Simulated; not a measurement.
Results of a calculation; reference values are marked as such.
Excited configurations of Ra II: one electron is placed in a higher orbital outside [Rn]. The ground configuration is [Rn] 7s1. Code: a radial shooting solver on a logarithmic mesh with Libxc functionals. Model: Dirac Kohn-Sham, PBE, spin-unpolarised, spherical densities, finite nucleus; open shells fill j = l - 1/2 first; Fermi nuclear charge, rms radius 5.7211 fm. Excitation = E - E(ground); binding = E(ion) - E, where the ion is the core of charge +2; n* = 2/sqrt(2 binding) in atomic units, and the quantum defect is n - n*.

| outer orbital | excitation (eV) | binding (eV) | n* | quantum defect | eigenvalue (eV) | <r> (bohr) |
|---|---|---|---|---|---|---|
| 5f5/2 | 5.407 | 4.716 | 3.397 | 1.603 | -2.306 | 4.868 |
| 6d3/2 | 1.450 | 8.673 | 2.505 | 3.495 | -5.638 | 3.613 |
| 6f5/2 | 6.828 | 3.296 | 4.064 | 1.936 | -2.383 | 9.627 |
| 7p1/2 | 2.565 | 7.559 | 2.683 | 4.317 | -5.659 | 5.257 |
| 7d3/2 | 5.800 | 4.323 | 3.548 | 3.452 | -3.277 | 8.444 |
| 7f5/2 | 7.900 | 2.224 | 4.947 | 2.053 | -1.705 | 16.09 |

The Delta-SCF ionisation energy is 10.123 eV (NIST Atomic Spectra Database: 10.147 eV, measured). Self-interaction in the functional shifts the binding energies and quantum defects, so they are the method's values and not measured ones. Spin polarisation and multiplet splitting are left out, so open shells lie too high by an amount that depends on their filling.

Beside tabulated values, note that spin-unpolarised runs miss the spin-polarisation part of the exchange energy of open shells.

Cost: 8 timed runs behind this took 0.16 to 0.23 s of wall time each (median 0.17 s), on one thread (processor not recorded).
